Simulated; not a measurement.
All-electron atom: Ra+ in [Rn] 5f0.5 7s0.5 (fractional occupations, a model configuration). All-electron calculation, scalar-relativistic Kohn-Sham, PBEsol, spin-polarised, spherical densities, finite nucleus; open shells are filled with parallel spins first (spin-orbit coupling, left out, can overturn this in heavy ions); Fermi nuclear charge, rms radius 5.7211 fm. Program: a radial shooting solver on a logarithmic mesh with Libxc functionals.

Normalised radial functions P(r) = r R(r), r in bohr:

```
   r/bohr * 6s up, o 6p up, + 6p down (the largest magnitude, 0.866, reaches the edge; | marks zero, & curves that meet)
 0.001799                             & *
 0.002518                             &  *
 0.003496                             &  *
 0.004852                             |&  *
 0.006736                             |& *
 0.009426                             | &*
  0.01309                             | &
  0.01816                            *|  &
  0.02522                          *  |   &
    0.035                        *    |   &
  0.04898                         *   |  &
    0.068                            &*
  0.09439                        &    |     *
    0.131                       &     |      *
   0.1834                           * &
   0.2545                   *         |       &
   0.3534                         *   |     &
   0.4905                       &     |           *
   0.6864                &            |            *
   0.9529                     *     & |
    1.323  *                          |                &
    1.836   *                         |                        &
     2.57                *            |                  &
    3.567                          *  |       &
    4.952                             * &
    6.874                             &
    9.619                             &
    13.35                             &
    18.54                             &
```

6s up: eigenvalue -40.230 eV, 5 radial nodes at r = 0.0166, 0.0678, 0.174, 0.387, 0.858 bohr, <r> = 1.68 bohr, 90 % of the charge inside 2.40 bohr. 6p up: eigenvalue -21.963 eV, 4 radial nodes at r = 0.0631, 0.180, 0.419, 0.979 bohr, <r> = 2.10 bohr, 90 % of the charge inside 3.04 bohr. 6p down: eigenvalue -21.745 eV, 4 radial nodes at r = 0.0631, 0.180, 0.419, 0.978 bohr, <r> = 2.09 bohr, 90 % of the charge inside 3.02 bohr.

Time and hardware: the run behind this took 0.37 s of wall time on one thread (processor not recorded).
